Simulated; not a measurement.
Hf3+, configuration [Kr] 4d10 4f14 5s2 5p5.75 5d1 6p0.25 (fractional occupations, a model configuration). All-electron calculation, scalar-relativistic Kohn-Sham, exchange-only PBE, spin-polarised, spherical densities, finite nucleus; open shells are filled with parallel spins first (spin-orbit coupling, left out, can overturn this in heavy ions); Fermi nuclear charge, rms radius 5.347 fm. Program: a radial shooting solver on a logarithmic mesh with Libxc functionals.

X-ray form factor f0, the Fourier transform of the density (f0(0) = 69):

sin(theta)/lambda (1/angstrom),f0 (electrons)
0.05,68.347
0.1,66.537
0.15,63.902
0.2,60.778
0.25,57.426
0.3,54.041
0.4,47.657
0.5,42.122
0.6,37.429
0.8,29.974
1,24.478
1.25,19.837
1.5,16.957
2,13.420

Cost: the calculation behind this needed 0.33 s of wall time on one thread (processor not recorded).
